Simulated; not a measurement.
The numbers below are computed, except where a source is named.
Species: Po2+. Configuration: [Xe] 4f14 5d10 6s1 6p2 5f1 (not the ground configuration). Level of theory: scalar-relativistic Kohn-Sham, exchange-only r2SCAN, spin-polarised, spherical densities, finite nucleus; open shells are filled with parallel spins first (spin-orbit coupling, left out, can overturn this in heavy ions); meta-GGA in the generalised Kohn-Sham scheme; Fermi nuclear charge, rms radius 5.5628 fm (a radial shooting solver on a logarithmic mesh with Libxc functionals).

Normalised radial functions P(r) = r R(r), r in bohr:

```
   r/bohr * 5d down (the largest magnitude, 1.02, reaches the edge; | marks zero)
 0.001331                             *
 0.002168                             *
 0.003504                             *
 0.005663                             *
 0.009152                             *
  0.01491                             *
  0.02409                             |*
  0.03894                             |   *
  0.06293                             |       *
   0.1025                             |         *
   0.1657                             | *
   0.2677                *            |
   0.4327                      *      |
   0.6992                             |                  *
    1.139                             |                          *
    1.841                             |           *
    2.975                             | *
    4.808                             *
    7.832                             *
    12.66                             *
```

5d down: eigenvalue -55.147 eV, 2 radial nodes at r = 0.177, 0.500 bohr, <r> = 1.15 bohr, 90 % of the charge inside 1.69 bohr.

Timing: the calculation behind this took 0.27 s on one thread (processor not recorded).
